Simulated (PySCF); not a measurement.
BiI$_{2}$ (SMILES [I][Bi][I]), doublet, at a GFN2-xTB geometry (such geometries of metal compounds can be far from the true shape) (the spin is typed, not shown lowest) (core potentials on Bi, I).

Here is a job for PySCF.
```python
from pyscf import gto, scf, dft, solvent

mol = gto.Mole()
mol.atom = '''
    Bi    0.79652522    0.50974335    0.43411286
    I    -0.89512334    1.17783794   -1.69360629
    I    -0.35226522   -1.97611527    1.01376917
'''
mol.basis = 'def2-svp'
mol.ecp = {'Bi': 'def2-svp', 'I': 'def2-svp'}
mol.spin = 1
mol.verbose = 4
mol.build()

mf = dft.UKS(mol)
mf.xc = 'pbe'
mf = mf.PCM()
mf.with_solvent.method = 'IEF-PCM'
mf.with_solvent.eps = 1.8819
mf.kernel()
```

Task: What does this run give for the Mulliken (on the basis functions themselves) charges in atom order, number of basis functions, total energy?

Result: 
```yaml
Mulliken (on the basis functions themselves) charges in atom order: Bi1 0.38, I2 -0.19, I3 -0.19
number_of_basis_functions: 78
total_energy: -810.125537 Ha
```

These values belong to the state on which the SCF converged, which isn't shown to be the lowest.
